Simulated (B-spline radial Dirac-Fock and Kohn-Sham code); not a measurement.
# X-ray emission lines of Th⁴⁵⁺

System: the Th⁴⁵⁺ ion in the configuration 1s2 2s2 2p6 3s2 3p6 3d10 4s2 4p6 4d9.

These are calculated numbers from an atomic code on a B-spline grid; the model is multi-electron Dirac-Fock with separately optimised hole states, Breit and Lamb-shift corrections added in first order. A line energy is the difference of two single-hole energies; the list is a selection of electric-dipole transitions between resolved j subshells. Correlation and solid-state effects are left out.

```tsv
line	energy (eV)	wavelength (Å)
K-N3	108978.5	0.11377
K-N2	108731.2	0.11403
K-M3	105638.7	0.11737
K-M2	104839.3	0.11826
K-L3	93341.0	0.13283
K-L2	89949.0	0.13784
L1-N3	19814.9	0.62571
L1-N2	19567.6	0.63362
L2-N1	18622.9	0.66576
L1-M3	16475.1	0.75256
L2-M4	16236.3	0.76363
L1-M2	15675.7	0.79093
```
